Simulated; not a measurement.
The numbers below are computed, except where a source is named.
The calcium ion Ca+, configuration [Ne] 3s2 3p5.75 4s1 3d0.25 (fractional occupations, a model configuration).

Level of theory: non-relativistic Kohn-Sham, PBE, spin-polarised, spherical densities, point nucleus; open shells are filled with parallel spins first (a radial shooting solver on a logarithmic mesh with Libxc functionals).

Energy parts (eV):
total: -18419.020
kinetic: 18401.109
electron-nucleus: -43467.485
Hartree: 7616.217
exchange-correlation: -968.860

Orbitals (lengths in bohr, moments of r in powers of bohr):
| orbital | occ. | eigenvalue (eV) | <r^4> |
|---|---|---|---|
| 1s up | 1 | -3936.333 | 0.0001657 |
| 1s down | 1 | -3936.234 | 0.0001657 |
| 2s up | 1 | -418.6532 | 0.04492 |
| 2s down | 1 | -418.5192 | 0.04487 |
| 2p up | 3 | -342.4950 | 0.03710 |
| 2p down | 3 | -342.3444 | 0.03705 |
| 3s up | 1 | -54.4195 | 3.901 |
| 3s down | 1 | -53.7862 | 3.878 |
| 3p up | 3 | -35.7332 | 6.258 |
| 3p down | 2.75 | -35.0842 | 6.168 |
| 3d up | 0.25 | -9.1717 | 56.66 |
| 3d down | 0 | -8.3583 | 45.73 |
| 4s up | 1 | -9.4638 | 311.2 |
| 4p up | 0 | -6.3579 | 684.5 |

The highest occupied level is 3d up at -9.172 eV. Virial ratio -V/T = 2.00097. Spin moment in Bohr magnetons: 1.5. Summed over all electrons, <r^2> = 30.50 bohr^2, which gives a Langevin (diamagnetic) susceptibility term of -24.2 x 10^-6 cm^3/mol. The electron density at the nucleus is 5326 e/bohr^3. The density falls to 0.001 e/bohr^3 at r = 4.32 bohr.

Cost: the calculation behind this took 0.15 s (wall time) on one thread (processor not recorded).
